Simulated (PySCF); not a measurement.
PySCF input file for B(H)(Me)2(SH2) (C2H9BS), SMILES CBC.S (of its parts, which are bonded in the computed structure), neutral, multiplicity 1, TDDFT-ωB97X/def2-SVPD. Geometry optimised at PBE-D3(BJ)/def2-SVP. The structure was generated by enumeration; whether it is a known compound was not checked.

```python
import numpy as np
from pyscf import gto, scf, dft, tdscf

mol = gto.M(
    atom='''
    B     0.66808103    0.35682266   -0.20901338
    H     1.65306828   -0.31922223   -0.52875104
    C     0.80015845    1.10310944    1.21271837
    H     1.52809399    1.93438452    1.08334522
    H     1.19482037    0.47345511    2.03784575
    H    -0.14558959    1.57498971    1.56094370
    C    -0.04108090    1.15825860   -1.40748787
    H     0.61731490    2.00856261   -1.69373524
    H    -1.01821253    1.60811417   -1.12116190
    H    -0.19625702    0.56380349   -2.33363634
    S    -0.55490683   -1.29614074    0.23995950
    H    -1.78731243   -0.71821827    0.38345504
    H    -0.86228699   -1.73993874   -1.01397334
    ''',
    basis='def2-SVPD',
    charge=0,
    spin=0,
    max_memory=1600,
    verbose=4,
)
mf = dft.RKS(mol, xc='wb97x').density_fit(auxbasis='def2-universal-jkfit')
mf.grids.level = 3
mf.conv_tol = 1e-9
mf.max_cycle = 100
mf.kernel()
mf.grids = dft.Grids(mol).set(level=1).build(with_non0tab=True)  # coarser grid for the response kernel
td = tdscf.TDDFT(mf)
td.singlet = True
td.nstates = 10
td.conv_tol = 1e-4
td.positive_eig_threshold = 1e-6
td.kernel(x0=td.get_init_guess(mf, 15))
td.analyze()
tt = tdscf.TDA(mf)
tt.singlet = False
tt.nstates = 4
tt.conv_tol = 1e-4
tt.positive_eig_threshold = 1e-6
tt.kernel(x0=tt.get_init_guess(mf, 9))
tt.analyze(verbose=3)
```

Output:

```
PySCF version 2.14.0

[INPUT] verbose = 4
[INPUT] num. atoms = 13
[INPUT] num. electrons = 42
[INPUT] charge = 0
[INPUT] spin (= nelec alpha-beta = 2S) = 0
[INPUT] symmetry False subgroup None
[INPUT] Mole.unit = angstrom
[INPUT] Symbol           X                Y                Z      unit          X                Y                Z       unit  Magmom
[INPUT]  1 B      0.668081030000   0.356822660000  -0.209013380000 AA    1.262490175717   0.674297102439  -0.394978044570 Bohr   0.0
[INPUT]  2 H      1.653068280000  -0.319222230000  -0.528751040000 AA    3.123846314406  -0.603242587573  -0.999194653679 Bohr   0.0
[INPUT]  3 C      0.800158450000   1.103109440000   1.212718370000 AA    1.512080326756   2.084574727022   2.291705585529 Bohr   0.0
[INPUT]  4 H      1.528093990000   1.934384520000   1.083345220000 AA    2.887679133694   3.655456962398   2.047225764157 Bohr   0.0
[INPUT]  5 H      1.194820370000   0.473455110000   2.037845750000 AA    2.257883267351   0.894700490176   3.850970351609 Bohr   0.0
[INPUT]  6 H     -0.145589590000   1.574989710000   1.560943700000 AA   -0.275124451688   2.976299200908   2.949756088865 Bohr   0.0
[INPUT]  7 C     -0.041080900000   1.158258600000  -1.407487870000 AA   -0.077631649951   2.188791535422  -2.659766597947 Bohr   0.0
[INPUT]  8 H      0.617314900000   2.008562610000  -1.693735240000 AA    1.166556093613   3.795633236942  -3.200695731124 Bohr   0.0
[INPUT]  9 H     -1.018212530000   1.608114170000  -1.121161900000 AA   -1.924142818300   3.038895358332  -2.118688932297 Bohr   0.0
[INPUT] 10 H     -0.196257020000   0.563803490000  -2.333636340000 AA   -0.370872017823   1.065434184174  -4.409933556932 Bohr   0.0
[INPUT] 11 S     -0.554906830000  -1.296140740000   0.239959500000 AA   -1.048621933351  -2.449351017491   0.453457735988 Bohr   0.0
[INPUT] 12 H     -1.787312430000  -0.718218270000   0.383455040000 AA   -3.377530991731  -1.357235827959   0.724625006684 Bohr   0.0
[INPUT] 13 H     -0.862286990000  -1.739938740000  -1.013973340000 AA   -1.629486251876  -3.288007692121  -1.916131910210 Bohr   0.0

nuclear repulsion = 158.850536156011
number of shells = 71
number of NR pGTOs = 225
number of NR cGTOs = 159
basis = def2-SVPD
ecp = {}


[settings echo left out]
init E= -504.47446235447
  HOMO = -0.337341618547408  LUMO = 0.0225179022278499  gap/eV = 9.79228
cycle= 1 E= -504.399363764652  delta_E= 0.0751  |g|= 0.342  |ddm|= 3.85
  HOMO = -0.333377515117809  LUMO = 0.0331924740498089  gap/eV = 9.97488
cycle= 2 E= -504.430794306896  delta_E= -0.0314  |g|= 0.212  |ddm|= 0.978
  HOMO = -0.381784358861729  LUMO = 0.0482479919118797  gap/eV = 11.70178
cycle= 3 E= -504.443350933331  delta_E= -0.0126  |g|= 0.0316  |ddm|= 0.336
  HOMO = -0.379893845907336  LUMO = 0.0538684957496871  gap/eV = 11.80327
cycle= 4 E= -504.443736983639  delta_E= -0.000386  |g|= 0.00901  |ddm|=  0.1
  HOMO = -0.380001480646347  LUMO = 0.0532118110589592  gap/eV = 11.78833
cycle= 5 E= -504.443771103628  delta_E= -3.41e-05  |g|= 0.00177  |ddm|= 0.0247
  HOMO = -0.379873711309152  LUMO = 0.0531900438595811  gap/eV = 11.78427
cycle= 6 E= -504.443773049118  delta_E= -1.95e-06  |g|= 0.000401  |ddm|= 0.00656
  HOMO = -0.379817617740389  LUMO = 0.0532154591194107  gap/eV = 11.78343
cycle= 7 E= -504.443773156629  delta_E= -1.08e-07  |g|= 0.000136  |ddm|= 0.00145
  HOMO = -0.379838238434988  LUMO = 0.0532096315576753  gap/eV = 11.78383
cycle= 8 E= -504.443773168068  delta_E= -1.14e-08  |g|= 3.28e-05  |ddm|= 0.000544
  HOMO = -0.37983415854088  LUMO = 0.0532110863578787  gap/eV = 11.78376
cycle= 9 E= -504.443773168774  delta_E= -7.05e-10  |g|= 9.34e-06  |ddm|= 0.000128
  HOMO = -0.379834759642314  LUMO = 0.0532106893178814  gap/eV = 11.78377
Extra cycle  E= -504.443773168837  delta_E= -6.37e-11  |g|= 5.11e-06  |ddm|= 3.77e-05
converged SCF energy = -504.443773168837
tot grids = 44104
Overwritten attributes  positive_eig_threshold  of <class 'pyscf.tdscf.rks.TDDFT'>


******** <class 'pyscf.tdscf.rks.TDDFT'> for <class 'pyscf.df.df_jk.DFRKS'> ********
nstates = 10 singlet
deg_eia_thresh = 1.000e-03
wfnsym = None
conv_tol = 0.0001
eigh lindep = 1e-12
eigh level_shift = 0
eigh max_cycle = 100


Excitation energies (eV)
[6.73565769 7.28364372 7.40716848 7.55901778 7.79478231 7.93603841
 8.09673173 8.38781207 8.61688527 8.82235302]

** Singlet excitation energies and oscillator strengths **
Excited State   1:      6.73566 eV    184.07 nm  f=0.0005
      19 -> 23       -0.57431
      20 -> 23        0.32378
      21 -> 23        0.11532
Excited State   2:      7.28364 eV    170.22 nm  f=0.0164
      19 -> 22       -0.51793
      20 -> 22        0.38206
      20 -> 24       -0.10128
      21 -> 22        0.12610
Excited State   3:      7.40717 eV    167.38 nm  f=0.0095
      21 -> 22        0.45345
      21 -> 23        0.43742
      21 -> 24       -0.24884
Excited State   4:      7.55902 eV    164.02 nm  f=0.0102
      21 -> 22       -0.35922
      21 -> 23        0.51026
      21 -> 24        0.23739
      21 -> 25       -0.11127
Excited State   5:      7.79478 eV    159.06 nm  f=0.0416
      19 -> 22        0.27395
      19 -> 23        0.22852
      19 -> 24       -0.14598
      20 -> 22        0.34097
      20 -> 23        0.40351
      20 -> 24       -0.20606
Excited State   6:      7.93604 eV    156.23 nm  f=0.0030
      19 -> 22       -0.24729
      19 -> 23        0.25278
      20 -> 22       -0.33010
      20 -> 23        0.43358
      20 -> 24        0.19760
      21 -> 24        0.10918
Excited State   7:      8.09673 eV    153.13 nm  f=0.0113
      21 -> 22        0.30559
      21 -> 24        0.46914
      21 -> 30       -0.16236
      21 -> 31       -0.31499
      21 -> 32       -0.12335
Excited State   8:      8.38781 eV    147.81 nm  f=0.1040
      19 -> 24        0.15028
      20 -> 22       -0.24410
      20 -> 24       -0.50936
      20 -> 30        0.12264
      20 -> 31        0.28574
      20 -> 32        0.10659
Excited State   9:      8.61689 eV    143.89 nm  f=0.3299
      19 -> 22        0.13859
      19 -> 24        0.52262
      19 -> 31       -0.17391
      20 -> 22        0.10146
      20 -> 31       -0.12694
      21 -> 23        0.10344
      21 -> 25        0.18924
      21 -> 26        0.13143
      21 -> 27        0.10435
Excited State  10:      8.82235 eV    140.53 nm  f=0.1358
      19 -> 24       -0.24888
      21 -> 25        0.41686
      21 -> 26        0.28878
      21 -> 27        0.30607
      21 -> 31       -0.10943

** Transition electric dipole moments (AU) **
state          X           Y           Z        Dip. S.      Osc.
  1         0.0104      0.0540     -0.0045      0.0030      0.0005
  2        -0.0359     -0.2701      0.1334      0.0920      0.0164
  3         0.1571      0.1283     -0.1067      0.0525      0.0095
  4         0.2182      0.0803     -0.0280      0.0548      0.0102
  5         0.1949      0.2632      0.3326      0.2179      0.0416
  6        -0.1240     -0.0071      0.0075      0.0155      0.0030
  7        -0.2074     -0.1185      0.0004      0.0571      0.0113
  8         0.4068      0.5085     -0.2861      0.5060      0.1040
  9         0.9494      0.7842     -0.2158      1.5629      0.3299
 10         0.3504     -0.6877     -0.1809      0.6285      0.1358

** Transition velocity dipole moments (imaginary part, AU) **
state          X           Y           Z        Dip. S.      Osc.
  1         0.0013      0.0143      0.0006      0.0002      0.0006
  2        -0.0074     -0.0744      0.0382      0.0070      0.0176
  3         0.0413      0.0355     -0.0299      0.0039      0.0095
  4         0.0606      0.0189     -0.0069      0.0041      0.0098
  5         0.0566      0.0760      0.0988      0.0187      0.0436
  6        -0.0372     -0.0024      0.0020      0.0014      0.0032
  7        -0.0621     -0.0333     -0.0000      0.0050      0.0111
  8         0.1257      0.1567     -0.0910      0.0486      0.1052
  9         0.3005      0.2463     -0.0679      0.1556      0.3275
 10         0.1145     -0.2220     -0.0580      0.0657      0.1352

** Transition magnetic dipole moments (imaginary part, AU) **
state          X           Y           Z
  1         0.4144      0.0033      0.2201
  2         0.1619     -0.2808     -0.3906
  3        -0.2916     -0.1002     -0.2903
  4        -0.2385     -0.1570     -0.6204
  5        -0.2141      0.0730      0.1072
  6         0.3179      0.2753      0.0738
  7         0.0687     -0.0784      0.9221
  8        -0.6542      0.3558     -0.2359
  9         0.2662     -0.3088     -0.4475
 10         0.1312      0.0861      0.5486
Overwritten attributes  positive_eig_threshold  of <class 'pyscf.tdscf.rks.TDA'>


******** <class 'pyscf.tdscf.rks.TDA'> for <class 'pyscf.df.df_jk.DFRKS'> ********
nstates = 4 triplet
deg_eia_thresh = 1.000e-03
wfnsym = None
conv_tol = 0.0001
eigh lindep = 1e-12
eigh level_shift = 0
eigh max_cycle = 100


Excitation energies (eV)
[6.31774207 6.73810574 7.17751524 7.34578653]

** Triplet excitation energies and oscillator strengths **
Excited State   1:      6.31774 eV    196.25 nm  f=0.0000
Excited State   2:      6.73811 eV    184.00 nm  f=0.0000
Excited State   3:      7.17752 eV    172.74 nm  f=0.0000
Excited State   4:      7.34579 eV    168.78 nm  f=0.0000
```

Self-consistency was reached.
